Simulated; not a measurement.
BCl2, SMILES `Cl[B-]Cl` (lower singlet) (charge -1, multiplicity 1). This singlet lies 1.21 eV below the relaxed triplet at the level frozen-core CCSD(T)/aug-cc-pVTZ.

Cartesian coordinates (Å):
```xyz
3

Cl     1.5101    -0.3874     0.0000
B     -0.0027     0.7850     0.0000
Cl    -1.5075    -0.3976     0.0000
```
Charge -1, spin multiplicity 1.

The restricted HF start is unstable towards unrestricted orbitals.

**Question.** Give the natural occupations of the active orbitals, the CASSCF energy and the corrected energy for frozen-core SC-NEVPT2@CASSCF(2e,2o)/aug-cc-pVTZ // B3LYP-D3(BJ)/def2-TZVPD.

**Answer.** 
```
Quantity                    Value
-------------------  ------------
natural occupations    1.90, 0.10
CASSCF energy        -943.7794 Ha
corrected energy     -944.2477 Ha
```
